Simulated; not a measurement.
Results of a calculation; reference values are marked as such.
All-electron atom: Cf3.5+ in [Hg] 5f(up 5, down 5) 6p(up 2.25, down 2.25) (fractional occupations, a model configuration).

Level of theory: scalar-relativistic Kohn-Sham, PBE, spin-polarised, spherical densities, finite nucleus; Fermi nuclear charge, rms radius 5.84 fm (estimated from 0.836 A^(1/3) + 0.57 fm) (a radial shooting solver on a logarithmic mesh with Libxc functionals).

Energy parts (hartree):
part                       energy
total                 -32909.6367
kinetic                39780.5120
electron-nucleus      -84185.2122
Hartree                12023.9044
exchange-correlation    -528.8409

Orbitals (lengths in bohr, moments of r in powers of bohr):
[
 {"orbital": "1s", "occ.": "2", "eigenvalue (hartree)": "-4980.306", "<r^4>": "1.389e-07"},
 {"orbital": "2s", "occ.": "2", "eigenvalue (hartree)": "-955.5562", "<r^4>": "0.00001840"},
 {"orbital": "2p", "occ.": "6", "eigenvalue (hartree)": "-775.4959", "<r^4>": "0.00001794"},
 {"orbital": "3s", "occ.": "2", "eigenvalue (hartree)": "-246.9966", "<r^4>": "0.0006470"},
 {"orbital": "3p", "occ.": "6", "eigenvalue (hartree)": "-197.7292", "<r^4>": "0.0008122"},
 {"orbital": "3d", "occ.": "10", "eigenvalue (hartree)": "-158.9970", "<r^4>": "0.0006330"},
 {"orbital": "4s", "occ.": "2", "eigenvalue (hartree)": "-66.09395", "<r^4>": "0.01265"},
 {"orbital": "4p", "occ.": "6", "eigenvalue (hartree)": "-50.03798", "<r^4>": "0.01816"},
 {"orbital": "4d", "occ.": "10", "eigenvalue (hartree)": "-35.29016", "<r^4>": "0.02240"},
 {"orbital": "4f", "occ.": "14", "eigenvalue (hartree)": "-20.18515", "<r^4>": "0.02335"},
 {"orbital": "5s", "occ.": "2", "eigenvalue (hartree)": "-16.00081", "<r^4>": "0.2107"},
 {"orbital": "5p", "occ.": "6", "eigenvalue (hartree)": "-10.89171", "<r^4>": "0.3551"},
 {"orbital": "5d", "occ.": "10", "eigenvalue (hartree)": "-5.90560", "<r^4>": "0.6937"},
 {"orbital": "6s", "occ.": "2", "eigenvalue (hartree)": "-3.31027", "<r^4>": "4.912"},
 {"orbital": "6p", "occ.": "4.5", "eigenvalue (hartree)": "-2.09592", "<r^4>": "11.80"},
 {"orbital": "5f", "occ.": "10", "eigenvalue (hartree)": "-1.39287", "<r^4>": "4.737"}
]

The highest occupied level is 5f at -37.902 eV. Summed over all electrons, <r^2> = 46.59 bohr^2, which gives a Langevin (diamagnetic) susceptibility term of -36.9 x 10^-6 cm^3/mol. The density falls to 0.001 e/bohr^3 at r = 3.32 bohr. The electron density at the nucleus is 1.149e+07 e/bohr^3 (large components only).

The calculation behind this needed 0.32 s of wall time on one thread (processor not recorded).
